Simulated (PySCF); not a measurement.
Isomers of [C8H16P]+.

All values: PBE0/pcSseg-1 (PySCF) at GFN2-xTB geometries, gas phase, one conformer each.

Question: Rank by HOMO–LUMO gap, lowest first.
A. `[CH2:1]=[CH:2][C@@H:3]1[CH2:4][CH2:5][C@@H:6]([CH3:7])[P@@H+:8]1[CH3:9]` (charge +1) with C1–C2–C3–C4 -129°, C2–C3–C4–C5 -162°, C3–C4–C5–C6 52°, C4–C5–C6–C7 -160°, C5–C6–P8–C9 134°
B. `[CH3:1][CH2:2][P@+:3]12[CH2:4][CH2:5][C@H:6]([CH2:7][CH2:8]1)[CH2:9]2` (charge +1) with C1–C2–P3–C4 62°
C. `[CH2:1]=[CH:2][CH2:3][P+:4]([CH3:5])([CH3:6])/[CH:7]=[CH:8]/[CH3:9]` (charge +1) with C1–C2–C3–P4 -117°, C2–C3–P4–C5 179°, C3–P4–C7–C8 121°
D. `[CH2:1]=[CH:2][C@@H:3]1[CH2:4][P@@H+:5]([CH2:6][CH3:7])[C@H:8]1[CH3:9]` (charge +1) with C1–C2–C3–C4 -127°, C4–P5–C6–C7 -79°, C2–C3–C4–P5 -138°, C3–C4–P5–C6 -102°, C4–P5–C8–C9 -136°, C2–C3–C8–P5 138°
E. `[CH2:1]=[CH:2][P@@H+:3](/[CH:4]=[CH:5]\[CH3:6])[CH:7]([CH3:8])[CH3:9]` (charge +1) with C1–C2–P3–C4 131°, C2–P3–C4–C5 -71°, C2–P3–C7–C8 52°
F. `C[P+]12CCC(CC1)CC2`

Answer: D (6.44 eV), C (6.63 eV), E (6.91 eV), A (7.38 eV), B (9.47 eV), F (9.69 eV).

Question: Rank by HOMO energy, lowest first.
A. `[CH2:1]=[CH:2][C@@H:3]1[CH2:4][P@@H+:5]([CH2:6][CH3:7])[C@H:8]1[CH3:9]` (charge +1) with C1–C2–C3–C4 -127°, C4–P5–C6–C7 -79°, C2–C3–C4–P5 -138°, C3–C4–P5–C6 -102°, C4–P5–C8–C9 -136°, C2–C3–C8–P5 138°
B. `[CH3:1][CH2:2][CH2:3][P@@+:4]1([CH3:5])[CH:6]=[C:7]1[CH2:8][CH3:9]` (charge +1) with C1–C2–C3–P4 55°, C2–C3–P4–C5 57°, C6–C7–C8–C9 -2°
C. `[CH2:1]=[CH:2][P@@H+:3](/[CH:4]=[CH:5]\[CH3:6])[CH:7]([CH3:8])[CH3:9]` (charge +1) with C1–C2–P3–C4 131°, C2–P3–C4–C5 -71°, C2–P3–C7–C8 52°
D. `[CH3:1][P@+:2]12[CH2:3][CH2:4][CH2:5][C@H:6]1[CH2:7][CH2:8][CH2:9]2` (charge +1) with C1–P2–C3–C4 -140°, P2–C3–C4–C5 39°, C3–C4–C5–C6 -49°, C4–C5–C6–C7 -79°
E. `[CH:1]#[C:2][PH+:3]([CH:4]([CH3:5])[CH3:6])[CH:7]([CH3:8])[CH3:9]` (charge +1) with C2–P3–C4–C5 58°, C2–P3–C7–C8 66°
F. `[CH2:1]=[CH:2][C@@H:3]1[CH2:4][CH2:5][C@@H:6]([CH3:7])[P@@H+:8]1[CH3:9]` (charge +1) with C1–C2–C3–C4 -129°, C2–C3–C4–C5 -162°, C3–C4–C5–C6 52°, C4–C5–C6–C7 -160°, C5–C6–P8–C9 134°

Answer: D (-13.28 eV), E (-12.97 eV), B (-12.69 eV), C (-12.16 eV), F (-11.50 eV), A (-11.20 eV).

Question: Rank by LUMO energy, highest first.
A. `[CH:1]#[C:2][PH+:3]([CH:4]([CH3:5])[CH3:6])[CH:7]([CH3:8])[CH3:9]` (charge +1) with C2–P3–C4–C5 58°, C2–P3–C7–C8 66°
B. `[CH3:1][P@+:2]12[CH2:3][CH2:4][CH2:5][C@H:6]1[CH2:7][CH2:8][CH2:9]2` (charge +1) with C1–P2–C3–C4 -140°, P2–C3–C4–C5 39°, C3–C4–C5–C6 -49°, C4–C5–C6–C7 -79°
C. `[CH2:1]=[CH:2][P@@H+:3](/[CH:4]=[CH:5]\[CH3:6])[CH:7]([CH3:8])[CH3:9]` (charge +1) with C1–C2–P3–C4 131°, C2–P3–C4–C5 -71°, C2–P3–C7–C8 52°
D. `[CH3:1][CH2:2][C:3]1=[C:4]([CH3:5])[P@H+:6]([CH3:7])[CH2:8][CH2:9]1` (charge +1) with C1–C2–C3–C4 86°, C3–C4–P6–C7 128°, C4–P6–C8–C9 -13°, P6–C8–C9–C3 15°, C2–C3–C9–C8 167°
E. `[CH3:1][CH2:2][P@H+:3]([CH3:4])[C:5]1=[CH:6][CH2:7][CH2:8][CH2:9]1` (charge +1) with C1–C2–P3–C4 -179°, C2–P3–C5–C6 -116°, C5–C6–C7–C8 -11°, C6–C7–C8–C9 18°, C7–C8–C9–C5 -18°, P3–C5–C9–C8 -169°
F. `C[P+]12CCC(CC1)CC2`

Answer: F (-3.07 eV), B (-3.61 eV), D (-4.65 eV), E (-4.81 eV), A (-5.00 eV), C (-5.24 eV).

All values together:

```
                        SMILES  HOMO (eV)  LUMO (eV)  lowest IAO charge (e)  highest IAO charge (e)  lowest Hirshfeld charge (e)  highest Hirshfeld charge (e)
              C=C[PH+]1CCCCCC1     -12.66      -5.10             -0.467 (C)              +1.052 (P)                   -0.080 (C)                    +0.462 (P)
            C[P+]12CCC(CC1)CC2     -12.76      -3.07             -0.639 (C)              +1.201 (P)                   -0.121 (C)                    +0.474 (P)
 C=C[C@@H]1C[P@@H+](CC)[C@H]1C     -11.20      -4.76             -0.461 (C)              +0.996 (P)                   -0.105 (C)                    +0.464 (P)
           CC[P@H+](C)C1=CCCC1     -11.52      -4.81             -0.641 (C)              +1.075 (P)                   -0.121 (C)                    +0.466 (P)
           CCC[P@@+]1(C)C=C1CC     -12.69      -4.99             -0.639 (C)              +1.068 (P)                   -0.119 (C)                    +0.426 (P)
       C=C[P@@H+](/C=C\C)C(C)C     -12.16      -5.24             -0.436 (C)              +1.048 (P)                   -0.106 (C)                    +0.448 (P)
       CC[P@+]12CC[C@H](CC1)C2     -13.03      -3.56             -0.475 (C)              +1.158 (P)                   -0.097 (C)                    +0.467 (P)
         C[P@+]12CCC[C@H]1CCC2     -13.28      -3.61             -0.633 (C)              +1.148 (P)                   -0.121 (C)                    +0.474 (P)
         CCC1=C(C)[P@H+](C)CC1     -11.52      -4.65             -0.645 (C)              +1.058 (P)                   -0.120 (C)                    +0.460 (P)
          C=CC[P+](C)(C)/C=C/C     -11.42      -4.79             -0.642 (C)              +1.221 (P)                   -0.128 (C)                    +0.476 (P)
          C#C[PH+](C(C)C)C(C)C     -12.97      -5.00             -0.428 (C)              +1.065 (P)                   -0.103 (C)                    +0.476 (P)
C=C[C@@H]1CC[C@@H](C)[P@@H+]1C     -11.50      -4.12             -0.634 (C)              +1.016 (P)                   -0.118 (C)                    +0.466 (P)
```

Conformers: `[CH2:1]=[CH:2][PH+:3]1[CH2:4][CH2:5][CH2:6][CH2:7][CH2:8][CH2:9]1` (charge +1) with C1–C2–P3–C4 -117°, C2–P3–C4–C5 178°, P3–C4–C5–C6 50°, C4–C5–C6–C7 -74°, C5–C6–C7–C8 107°; `[CH2:1]=[CH:2][C@@H:3]1[CH2:4][P@@H+:5]([CH2:6][CH3:7])[C@H:8]1[CH3:9]` (charge +1) with C1–C2–C3–C4 -127°, C4–P5–C6–C7 -79°, C2–C3–C4–P5 -138°, C3–C4–P5–C6 -102°, C4–P5–C8–C9 -136°, C2–C3–C8–P5 138°; `[CH3:1][CH2:2][P@H+:3]([CH3:4])[C:5]1=[CH:6][CH2:7][CH2:8][CH2:9]1` (charge +1) with C1–C2–P3–C4 -179°, C2–P3–C5–C6 -116°, C5–C6–C7–C8 -11°, C6–C7–C8–C9 18°, C7–C8–C9–C5 -18°, P3–C5–C9–C8 -169°; `[CH3:1][CH2:2][CH2:3][P@@+:4]1([CH3:5])[CH:6]=[C:7]1[CH2:8][CH3:9]` (charge +1) with C1–C2–C3–P4 55°, C2–C3–P4–C5 57°, C6–C7–C8–C9 -2°; `[CH2:1]=[CH:2][P@@H+:3](/[CH:4]=[CH:5]\[CH3:6])[CH:7]([CH3:8])[CH3:9]` (charge +1) with C1–C2–P3–C4 131°, C2–P3–C4–C5 -71°, C2–P3–C7–C8 52°; `[CH3:1][CH2:2][P@+:3]12[CH2:4][CH2:5][C@H:6]([CH2:7][CH2:8]1)[CH2:9]2` (charge +1) with C1–C2–P3–C4 62°; `[CH3:1][P@+:2]12[CH2:3][CH2:4][CH2:5][C@H:6]1[CH2:7][CH2:8][CH2:9]2` (charge +1) with C1–P2–C3–C4 -140°, P2–C3–C4–C5 39°, C3–C4–C5–C6 -49°, C4–C5–C6–C7 -79°; `[CH3:1][CH2:2][C:3]1=[C:4]([CH3:5])[P@H+:6]([CH3:7])[CH2:8][CH2:9]1` (charge +1) with C1–C2–C3–C4 86°, C3–C4–P6–C7 128°, C4–P6–C8–C9 -13°, P6–C8–C9–C3 15°, C2–C3–C9–C8 167°; `[CH2:1]=[CH:2][CH2:3][P+:4]([CH3:5])([CH3:6])/[CH:7]=[CH:8]/[CH3:9]` (charge +1) with C1–C2–C3–P4 -117°, C2–C3–P4–C5 179°, C3–P4–C7–C8 121°; `[CH:1]#[C:2][PH+:3]([CH:4]([CH3:5])[CH3:6])[CH:7]([CH3:8])[CH3:9]` (charge +1) with C2–P3–C4–C5 58°, C2–P3–C7–C8 66°; `[CH2:1]=[CH:2][C@@H:3]1[CH2:4][CH2:5][C@@H:6]([CH3:7])[P@@H+:8]1[CH3:9]` (charge +1) with C1–C2–C3–C4 -129°, C2–C3–C4–C5 -162°, C3–C4–C5–C6 52°, C4–C5–C6–C7 -160°, C5–C6–P8–C9 134°.

Run times: 12 timed runs behind this (PBE0/pcSseg-1 NMR shielding; inputs of 25 atoms) needed 38 s to 3.2 min of wall time each (median 56 s), on one thread of Arm Neoverse V1 or Arm Neoverse V2 (where recorded). Some hosts were shared, so the times are rough.
